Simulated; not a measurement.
Reactions of C$_{2}$H$_{4}$ClN, SMILES `C=C(N)Cl`.

Program: an electronic-structure code. Geometries: PBE0-D4/def2-TZVP. ΔE: electronic, gas phase. CCSD(T)/CBS is the MP2 limit (def2-TZVPP, def2-QZVPP) plus CCSD(T) − MP2 in def2-TZVPP, frozen cores. This one scheme is used for every species, atoms too. Functionals use def2-TZVPP. No spin–orbit coupling; open shells (•) take unrestricted orbitals. Spin–orbit coupling would lower the free atoms: a little for C, Cl. def2 core potentials past Kr. For I outer-core shells are correlated without core-valence functions, so the limit isn't a true one: a few kJ/mol of doubt a bond, and 10 to 20 or more in all where bonds break to atoms. Each species was taken in one conformer, which may not be the lowest.

| reaction | CCSD(T)/CBS(def2) (kcal/mol) |
| --- | --- |
| `C=C(N)Cl` + `[SiH3]S` → `C=C(N)S[SiH3]` + HCl | -5.0 |
| `C=C(N)Cl` + `BS` → `BSC(=C)Cl` + NH₃ | 0.1 |
| `C=C(N)Cl` → 2 C• + Cl• + 4 H• + N• | ? |
| `C=C(N)Cl` + CH₃OH → `C=C(Cl)OC` + NH₃ | 1.4 |
| `C=C(N)Cl` + `CI` → `C=C(N)CI` + HCl | -9.4 |

(1) Fill in the missing values. (Best estimate.)

Largest T1 diagnostic: 0.015, for `BS`.

Answers

(1) Computed: `C=C(N)Cl` → 2 C• + Cl• + 4 H• + N•: +716.1 kcal/mol.

Wall-clock times of runs on species here (2 to 12 atoms): PBE0-D4/def2-TZVPP single point (11 runs), 0.2 to 3.4 s each; PBE0-D4/def2-TZVP vibrational analysis (9 runs), 1.5 s to 2.4 min each. They ran on 2 to 4 threads of various AMD EPYC, Arm Neoverse and Intel Xeon processors (where recorded). Some hosts were shared with other jobs. The program was a development build.
